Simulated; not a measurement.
Results of a calculation; reference values are marked as such.
Cu4+, 25 electrons, occupied as [Ar] 3d6.5 4p0.5 (fractional occupations, a model configuration). Code: a radial shooting solver on a logarithmic mesh with Libxc functionals. Model: scalar-relativistic Kohn-Sham, HCTH/407, spin-unpolarised, spherical densities, point nucleus.

Unscreened Slater integrals over Kohn-Sham orbitals (hartree).

integral      value
F0(4p,4p)   0.42132
F2(4p,4p)   0.22529
F0(4p,3d)   0.53757
F2(4p,3d)   0.13017
G1(4p,3d)  0.047822
G3(4p,3d)  0.043875
F0(4p,3p)   0.54228
F2(4p,3p)   0.12040
G0(4p,3p)  0.031461
G2(4p,3p)  0.036950
F0(4p,3s)   0.54387
G1(4p,3s)  0.035751
F0(3d,3d)    1.1757
F2(3d,3d)   0.55934
F4(3d,3d)   0.35114
F0(3d,3p)    1.2099
F2(3d,3p)   0.58183
G1(3d,3p)   0.71218
G3(3d,3p)   0.43835
F0(3d,3s)    1.2284
G2(3d,3s)   0.54481
F0(3p,3p)    1.2561
F2(3p,3p)   0.63102
F0(3p,3s)    1.2749
G1(3p,3s)   0.84564
F0(3s,3s)    1.2956

Derived for the open shells (J is the average intra-shell exchange parameter used in DFT+U). 3d: Racah B = F2/49 - 5 F4/441 = 0.007434 hartree, C = 35 F4/441 = 0.02787 hartree, C/B = 3.75, F4/F2 = 0.628, J = (F2 + F4)/14 = 0.06503 hartree. 4p: J = F2/5 = 0.04506 hartree.

The run behind this took 0.16 s of wall time on one thread (processor not recorded).
